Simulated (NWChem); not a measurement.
# AlH2SClF2; SMILES of its parts S.[F][Al]([F])[Cl]

```xyz
7

Al     0.6043     0.2662    -0.0132
F      1.4239     0.0890    -1.4427
F      1.4280    -0.1186     1.3754
Cl    -0.8928     1.7553     0.1283
S     -0.8305    -1.7801    -0.1929
H      0.1230    -2.7067     0.0437
H     -1.3046    -1.8120     1.0702
```
Atoms are numbered in this order, from 1.

Results from NWChem. Pople sets run with spherical d functions. Coordinates come from a B3LYP/6-31G* (spherical d) optimisation. B3LYP is NWChem's, with the RPA form of VWN correlation. Atomic charges in e: unrestrained fits to the electrostatic potential beside Mulliken populations; buried atoms are poorly determined by the fit.

For level Hartree-Fock/6-31G*:

| Property | Result |
|---|---|
| ESP Al1 | 1.24 |
| Mulliken Al1 | 1.41 |
| Mulliken F2 | -0.60 |
| Mulliken F3 | -0.60 |
| Mulliken S5 | -0.18 |

How do the values read with level B3LYP/def2-SVP instead?

The ESP Al1 is 1.00 and the Mulliken Al1 comes out as 0.90. The Mulliken F2 is -0.40. The Mulliken F3 is -0.41. The Mulliken S5 comes out as -0.01.
